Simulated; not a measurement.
Results of a calculation; reference values are marked as such.
Q: Species: Sg+. Configuration: [Rn] 5f14 6d3 7s2 (the NIST ground configuration). Level of theory: Dirac Kohn-Sham, PBEsol, spin-unpolarised, spherical densities, finite nucleus; open shells are shared between the two j in proportion to 2j + 1; Fermi nuclear charge, rms radius 5.97 fm (estimated from 0.836 A^(1/3) + 0.57 fm) (a radial shooting solver on a logarithmic mesh with Libxc functionals). Some entries of the table are withheld. Estimate them.

orbital  occ.  eigenvalue (eV)  <r> (bohr)  <1/r> (bohr^-1)
1s1/2       2        -165075.0     0.01088            162.5
2s1/2       2        -32671.08     0.04471            42.70
2p1/2       2        -31743.15     0.03523            42.98
2p3/2       4        -23776.58     0.04757            26.91
3s1/2       2        -8614.705      0.1176            15.18
3p1/2       2        -8170.216      0.1093            15.16
3p3/2       4        -6268.644      0.1313            10.88
3d3/2       4        -5570.734      0.1122            10.78
3d5/2       6        -5223.946      0.1184            10.07
4s1/2       2        -2381.627      0.2529            6.494
4p1/2       2        -2168.919         (1)            6.403
4p3/2       4        -1639.365         (2)            4.942
4d3/2       4        -1305.923      0.2821            4.773
4d5/2       6        -1215.645      0.2934            4.521
4f5/2       6        -776.5024      0.2738            4.297
4f7/2       8        -750.5943      0.2791            4.203
5s1/2       2        -583.9698      0.5066              (3)
5p1/2       2        -492.2675      0.5179            2.873
5p3/2       4        -347.6092      0.6018            2.305
5d3/2       4        -213.7314      0.6470            2.092
5d5/2       6        -192.7180      0.6741            1.987
6s1/2       2         -99.0804       1.083            1.268
6p1/2       2         -69.3207       1.181            1.149
6p3/2       4         -44.0832       1.438           0.9034
5f5/2       6         -40.4643      0.8524            1.542
5f7/2       8         -36.7592      0.8764            1.498
7s1/2       2         -14.2401       2.788           0.4544
6d3/2     1.2         -12.8983       2.072           0.6201
6d5/2     1.8         -11.2941       2.224           0.5751
7p1/2       0          -8.7065       3.394              (4)
7p3/2       0          -6.3592       4.156              (5)

A: 
(1) 4p1/2 <r> (bohr): 0.2489
(2) 4p3/2 <r> (bohr): 0.2899
(3) 5s1/2 <1/r> (bohr^-1): 2.980
(4) 7p1/2 <1/r> (bohr^-1): 0.3696
(5) 7p3/2 <1/r> (bohr^-1): 0.2989

The calculation behind this took 0.32 s of wall time on one thread of Arm Neoverse N1. The host was shared with other jobs, which can slow a run.
